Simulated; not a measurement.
Reactions of `BC=CC`.

Gas-phase electronic energies from the program, PBE0-D4/def2-TZVP geometries. CCSD(T)/CBS adds triple-zeta CCSD(T) − MP2 to the extrapolated MP2 energy (def2 sets, frozen cores). Double bonds are as drawn, so ΔE can hold a change between cis and trans. DFT in def2-TZVPP. For Ge, Se outer-core shells are correlated without core-valence functions, which leaves a few kJ/mol of doubt a bond. Scalar relativity is left out up to krypton. Each species was taken in one conformer, which may not be the lowest. Close contacts that the SMILES don't draw, and that count in the energies: Al···F 2.01 Å in `FC[Se][AlH2]`.

```
                                                  reaction  PBE0-D4 (kJ/mol)  B2PLYP (kJ/mol)
`B/C=C/C` + `FC[Se][AlH2]` → `B[Se]CF` + `C/C=[CH]/[AlH2]`                51               53
                     `B/C=C/C` + `NCCN` → `BNCCN` + `C=CC`              -129             -131
   `B/C=C/C` + `O[SiH2][GeH3]` → `CO[SiH2][GeH3]` + `BC=C`                76               72
     `B/C=C/C` + `[SiH3]NCBCl` → `C/C=C\BCl` + `BCN[SiH3]`                 0                0
          `B/C=C/C` + `CC(O)[SeH]` → `B[Se]C(C)O` + `C=CC`               -79              -77
```

Question: Give the CCSD(T)/CBS values in the same order. (An estimate is asked.)

Answer: Computed: 56, -131, 73, 2, -81 kJ/mol.

Largest T1 diagnostic: 0.013, for `B[Se]CF`.

Wall times of runs on species here (8 to 14 atoms): PBE0-D4/def2-TZVPP single point (15 runs), 1.2 to 7 s each; CCSD(T)/def2-TZVPP single point (15 runs), 11 s to 5.7 min each. They ran on 2 to 4 threads of various Arm Neoverse and Intel Xeon processors (where recorded). Some hosts were shared, so the times are rough. The program was a development build.
